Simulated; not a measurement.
Problem. Valence configurations of the berkelium ion Bk3+ (all share [Rn]). Calculated with a radial shooting solver on a logarithmic mesh with Libxc functionals: Dirac Kohn-Sham, LDA (Slater exchange, Perdew-Wang correlation), spin-unpolarised, spherical densities, finite nucleus; open shells are shared between the two j in proportion to 2j + 1; Fermi nuclear charge, rms radius 5.82 fm (estimated from 0.836 A^(1/3) + 0.57 fm). Order these by energy: 5f7.5 7s0.5; 5f6 6d2; 5f6 6d1 7s1; 5f7 6d1; 5f7 7s1; 5f8; 5f7 7p1; 5f6 7s2; 5f6 7p2.

Solution. From the lowest, in eV above it: 5f8 0.000; 5f7.5 7s0.5 4.520; 5f7 6d1 9.658; 5f7 7s1 10.069; 5f7 7p1 17.176; 5f6 6d2 22.175; 5f6 6d1 7s1 23.207; 5f6 7s2 24.632; 5f6 7p2 40.040. NIST lists [Rn] 5f8 as the ground configuration; this level of theory agrees among the configurations tried. The energies are those of spherical spin-averaged densities, not of single terms.

Time and hardware: 9 timed runs behind this needed 0.27 to 0.37 s of wall time each (median 0.32 s), on one thread (processor not recorded).
